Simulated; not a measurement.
Ionisation of neutral radium, [Rn] 7s2, to [Rn] 7s1 as the strength of local exchange is varied. Calculated with a radial shooting solver on a logarithmic mesh with Libxc functionals: scalar-relativistic Kohn-Sham, Slater X-alpha exchange (alpha = 2/3 is LDA exchange), no correlation, spin-polarised, spherical densities, finite nucleus; Fermi nuclear charge, rms radius 5.7211 fm.

alpha  E(Ra) (hartree)  exchange (hartree)  IE (eV)  -e of the level emptied (eV)  <r> of it (bohr)
0.602      -24900.5198           -373.3398    4.247                    2.382 (7s)             4.950
0.655      -24933.6461           -406.7473    4.458                    2.592 (7s)             4.857
0.662      -24938.0246           -411.1661    4.486                    2.621 (7s)             4.845
0.667      -24941.1525           -414.3233    4.506                    2.641 (7s)             4.836
0.71       -24968.0690           -441.5074    4.682                    2.819 (7s)             4.765
0.847      -25054.0190           -528.4990    5.262                    3.414 (7s)             4.555
0.88       -25074.7662           -549.5400    5.407                    3.565 (7s)             4.508

NIST Atomic Spectra Database: 5.278 eV (measured). The Delta-SCF value meets it near alpha = 0.85.

Beside tabulated values, note that scalar-relativistic runs lack spin-orbit coupling.

Cost: 14 timed runs behind this took 0.31 to 0.33 s of wall time each (median 0.32 s), on one thread (processor not recorded).
